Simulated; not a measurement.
Au I, configuration [Xe] 4f14 5d10 6s1 (the NIST ground configuration).

Calculated with a radial shooting solver on a logarithmic mesh with Libxc functionals: Dirac Kohn-Sham, BLYP, spin-unpolarised, spherical densities, finite nucleus; Fermi nuclear charge, rms radius 5.4371 fm.

Energy parts (hartree):
total: -19044.8226
kinetic: 21865.0687
electron-nucleus: -47956.2819
Hartree: 7412.8413
exchange-correlation: -366.4507

Orbitals (lengths in bohr, moments of r in powers of bohr):
[
 {"orbital": "1s1/2", "occ.": "2", "eigenvalue (hartree)": "-2962.629", "<r^4>": "4.251e-07", "<r>": "0.01687", "small-component weight": "9.00e-02"},
 {"orbital": "2s1/2", "occ.": "2", "eigenvalue (hartree)": "-522.3448", "<r^4>": "0.00006191", "<r>": "0.07047", "small-component weight": "2.06e-02"},
 {"orbital": "2p1/2", "occ.": "2", "eigenvalue (hartree)": "-501.0799", "<r^4>": "0.00003676", "<r>": "0.05798", "small-component weight": "2.07e-02"},
 {"orbital": "2p3/2", "occ.": "4", "eigenvalue (hartree)": "-433.6082", "<r^4>": "0.00005697", "<r>": "0.06653", "small-component weight": "1.84e-02"},
 {"orbital": "3s1/2", "occ.": "2", "eigenvalue (hartree)": "-123.2654", "<r^4>": "0.002252", "<r>": "0.1833", "small-component weight": "6.88e-03"},
 {"orbital": "3p1/2", "occ.": "2", "eigenvalue (hartree)": "-113.6637", "<r^4>": "0.001963", "<r>": "0.1736", "small-component weight": "6.83e-03"},
 {"orbital": "3p3/2", "occ.": "4", "eigenvalue (hartree)": "-98.77582", "<r^4>": "0.002710", "<r>": "0.1893", "small-component weight": "6.17e-03"},
 {"orbital": "3d3/2", "occ.": "4", "eigenvalue (hartree)": "-82.76592", "<r^4>": "0.001798", "<r>": "0.1648", "small-component weight": "6.05e-03"},
 {"orbital": "3d5/2", "occ.": "6", "eigenvalue (hartree)": "-79.56558", "<r^4>": "0.001982", "<r>": "0.1696", "small-component weight": "5.87e-03"},
 {"orbital": "4s1/2", "occ.": "2", "eigenvalue (hartree)": "-26.74020", "<r^4>": "0.05066", "<r>": "0.4070", "small-component weight": "2.33e-03"},
 {"orbital": "4p1/2", "occ.": "2", "eigenvalue (hartree)": "-22.63841", "<r^4>": "0.05408", "<r>": "0.4094", "small-component weight": "2.24e-03"},
 {"orbital": "4p3/2", "occ.": "4", "eigenvalue (hartree)": "-19.06676", "<r^4>": "0.07408", "<r>": "0.4435", "small-component weight": "1.98e-03"},
 {"orbital": "4d3/2", "occ.": "4", "eigenvalue (hartree)": "-12.33976", "<r^4>": "0.08874", "<r>": "0.4519", "small-component weight": "1.78e-03"},
 {"orbital": "4d5/2", "occ.": "6", "eigenvalue (hartree)": "-11.67464", "<r^4>": "0.09765", "<r>": "0.4631", "small-component weight": "1.71e-03"},
 {"orbital": "4f5/2", "occ.": "6", "eigenvalue (hartree)": "-3.04777", "<r^4>": "0.1824", "<r>": "0.4953", "small-component weight": "1.34e-03"},
 {"orbital": "4f7/2", "occ.": "8", "eigenvalue (hartree)": "-2.90768", "<r^4>": "0.1935", "<r>": "0.5023", "small-component weight": "1.31e-03"},
 {"orbital": "5s1/2", "occ.": "2", "eigenvalue (hartree)": "-3.96975", "<r^4>": "1.360", "<r>": "0.9275", "small-component weight": "5.86e-04"},
 {"orbital": "5p1/2", "occ.": "2", "eigenvalue (hartree)": "-2.63812", "<r^4>": "1.964", "<r>": "1.003", "small-component weight": "5.01e-04"},
 {"orbital": "5p3/2", "occ.": "4", "eigenvalue (hartree)": "-2.03032", "<r^4>": "2.917", "<r>": "1.103", "small-component weight": "4.21e-04"},
 {"orbital": "5d3/2", "occ.": "4", "eigenvalue (hartree)": "-0.28400", "<r^4>": "18.82", "<r>": "1.575", "small-component weight": "2.18e-04"},
 {"orbital": "5d5/2", "occ.": "6", "eigenvalue (hartree)": "-0.22795", "<r^4>": "24.86", "<r>": "1.663", "small-component weight": "1.98e-04"},
 {"orbital": "6s1/2", "occ.": "1", "eigenvalue (hartree)": "-0.21265", "<r^4>": "157.2", "<r>": "2.879", "small-component weight": "5.82e-05"},
 {"orbital": "6p1/2", "occ.": "0", "eigenvalue (hartree)": "-0.04426", "<r^4>": "1251", "<r>": "4.473", "small-component weight": "2.20e-05"}
]

The highest occupied level is 6s1/2 at -5.787 eV. The density falls to 0.001 e/bohr^3 at r = 4.30 bohr. For comparison, the ionisation energy in NIST's Atomic Spectra Database is 9.226 eV (measured). In exact Kohn-Sham theory the highest level is minus the ionisation energy, but local and semilocal functionals leave it too shallow, through self-interaction and a potential that decays too fast; potentials with the right tail come closer. The electron density at the nucleus is 2.144e+06 e/bohr^3. Summed over all electrons, <r^2> = 60.59 bohr^2, which gives a Langevin (diamagnetic) susceptibility term of -48 x 10^-6 cm^3/mol.

Beside tabulated values, note that spin-unpolarised runs miss the spin-polarisation part of the exchange energy of open shells.

The run behind this took 0.26 s (wall time) on one thread (processor not recorded).
